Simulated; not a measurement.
Values are calculated unless marked as measured or tabulated.
All-electron atom: Am43+ in [Kr] 4d10 4f6.

Level of theory: scalar-relativistic Kohn-Sham, r2SCAN, spin-polarised, spherical densities, finite nucleus; open shells are filled with parallel spins first (spin-orbit coupling, left out, can overturn this in heavy ions); meta-GGA in the generalised Kohn-Sham scheme; Fermi nuclear charge, rms radius 5.9048 fm (a radial shooting solver on a logarithmic mesh with Libxc functionals).

Energy parts (eV):
part                       energy
total                  -796104.74
kinetic                 953349.31
electron-nucleus      -1932111.52
Hartree                 194305.32
exchange-correlation    -11647.85

Orbitals (lengths in bohr, moments of r in powers of bohr; r(max) is where P^2 peaks):
| orbital | occ. | eigenvalue (eV) | r(max) |
|---|---|---|---|
| 1s down | 1 | -127333.3 | 0.007661 |
| 1s up | 1 | -127333.3 | 0.007661 |
| 2s up | 1 | -25589.65 | 0.04593 |
| 2s down | 1 | -25589.44 | 0.04593 |
| 2p up | 3 | -21343.00 | 0.03961 |
| 2p down | 3 | -21342.71 | 0.03961 |
| 3s up | 1 | -7851.266 | 0.1300 |
| 3s down | 1 | -7837.793 | 0.1300 |
| 3p up | 3 | -6674.082 | 0.1335 |
| 3p down | 3 | -6659.662 | 0.1334 |
| 3d up | 5 | -5705.502 | 0.1094 |
| 3d down | 5 | -5694.414 | 0.1092 |
| 4s up | 1 | -3218.933 | 0.2837 |
| 4s down | 1 | -3200.929 | 0.2839 |
| 4p up | 3 | -2811.503 | 0.3018 |
| 4p down | 3 | -2795.140 | 0.3021 |
| 4d up | 5 | -2431.182 | 0.3003 |
| 4d down | 5 | -2414.387 | 0.3007 |
| 4f up | 6 | -2064.212 | 0.2514 |
| 4f down | 0 | -2043.558 | 0.2521 |
| 5s up | 0 | -1698.282 | 0.5330 |
| 5s down | 0 | -1688.225 | 0.5343 |
| 5p up | 0 | -1529.675 | 0.5719 |
| 5p down | 0 | -1520.265 | 0.5736 |

The highest occupied level is 4f up at -2064.2 eV. The spin density at the nucleus is -113.4 e/bohr^3 (1s 0.2, 2s -26.5, 3s -426.0, 4s 338.9). Summed over all electrons, <r^2> = 3.007 bohr^2, which gives a Langevin (diamagnetic) susceptibility term of -2.38 x 10^-6 cm^3/mol. For comparison, the ionisation energy in NIST's Atomic Spectra Database is 2070 eV (theoretical). In exact Kohn-Sham theory the highest level is minus the ionisation energy; the functional's error, spin-orbit coupling or QED terms that a run lacks, the filling of open shells and the uncertainty of a tabulated value can all part the two. Spin moment in Bohr magnetons: 6.

Timing: the calculation behind this took 0.19 s on one thread (processor not recorded).
